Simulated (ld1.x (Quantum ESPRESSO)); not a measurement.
# Pseudopotential generation for praseodymium: TM semilocal, LDA (PZ), scalar-relativistic.

ld1.x (Quantum ESPRESSO) 7.5 input, shortened:

```
&input
   title='Pr', zed=59., rel=1, dft='PZ', iswitch=3,
   config='[Xe] 4f2 5d1 6s2 6p0'
 /
 &inputp
   pseudotype=1, tm=.true., lloc=3,
   nlcc=.true., new_core_ps=.true., rcore=0.55
 /
4
5S  1  0   2.00   0.00  1.40  1.40  0.0
5P  2  1   6.00   0.00  1.70  1.70  0.0
5D  3  2   1.00   0.00  2.15  2.15  0.0
4F  4  3   2.00   0.00  1.05  1.05  0.0
 &test
   configts(1)='4f2 5s2 5p6 5d1 6s2 6p0'
 /
```

Occupied shells without a wave of their own: 6s. They enter only through the test configuration that unscreens the potential, and ld1.x also counts them in the model core charge.

All-electron outer shells of the reference configuration (LDA (PZ), scalar-relativistic, ld1.x):

```csv
shell,level (eV),outermost node (bohr),outermost maximum (bohr)
4p,-221.46,0.32,0.60
4d,-116.80,0.30,0.64
5s,-42.30,0.73,1.33
5p,-24.05,0.79,1.51
4f,-6.44,–,0.68
6s,-3.95,1.77,3.61
5d,-3.13,0.90,2.14
6p,-1.41,2.11,4.82
```

What the tests gave:

| Quantity | Value |
| --- | --- |
| Cutoffs needed | 260 Ry and 300 Ry (the cutoffs (Ry, on a coarse ladder) from which the occupation-weighted sum of valence levels, in a spherical-Bessel basis at the reference potential, stays within 10 and 1 mRy of its value at 400 Ry) |
| Ghost test | no extra level below or beside the all-electron valence levels (s, p, d, f tested); the semilocal form is local in each channel, so this says nothing of the separable form that plane-wave codes build from it (spherical-Bessel basis up to 400 Ry, 20 bohr box) |
| Configuration tests | 1 of 9 tests not solved or not reliable; not counted: 4f3 5s2 5p6 5d0 6s0 6p2 (solver errors, printed error -1160 eV) |

ld1.x takes every shell without a wave as core, so the model core holds the 6s electrons as well and exchange and correlation see them twice. This cancels in the reference configuration, but the file is broken for other ones, and its errors say nothing about a proper core correction.

Generation and tests took about 2.5 s on one core of a shared server CPU.
